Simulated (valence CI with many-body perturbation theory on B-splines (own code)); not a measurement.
**Which ion has this spectrum?**

A relativistic CI+MBPT calculation for an atom or ion with 33 electrons gives these levels (Ry):

| J | Parity | E | g |
| --- | --- | --- | --- |
| 3/2 | odd | 0.000 | 1.34 |
| 3/2 | even | 15.623 | 0.78 |
| 3/2 | odd | 19.552 | 1.46 |
| 5/2 | odd | 20.070 | 1.19 |
| 5/2 | even | 20.487 | 1.20 |
| 1/2 | odd | 20.744 | 0.65 |
| 5/2 | even | 30.059 | 1.46 |
| 1/2 | even | 31.549 | 2.05 |
| 3/2 | even | 31.693 | 1.18 |
| 5/2 | even | 35.071 | 0.96 |
| 3/2 | even | 35.150 | 0.90 |
| 1/2 | even | 35.156 | 0.19 |
| 7/2 | even | 35.616 | 1.02 |
| 5/2 | even | 37.051 | 1.16 |

The energies are calculated, and their last digits are not significant.

Task: Which is it?
A. U59+
B. Fr54+
C. Th57+
D. Ac56+

Result: C. Th57+, ground level (4s^2 4p1/2^2 4p3/2) J=3/2.

Cost: the calculation behind this needed 5.2 min on one thread of Arm Neoverse V1. The host was shared, so the time is rough.
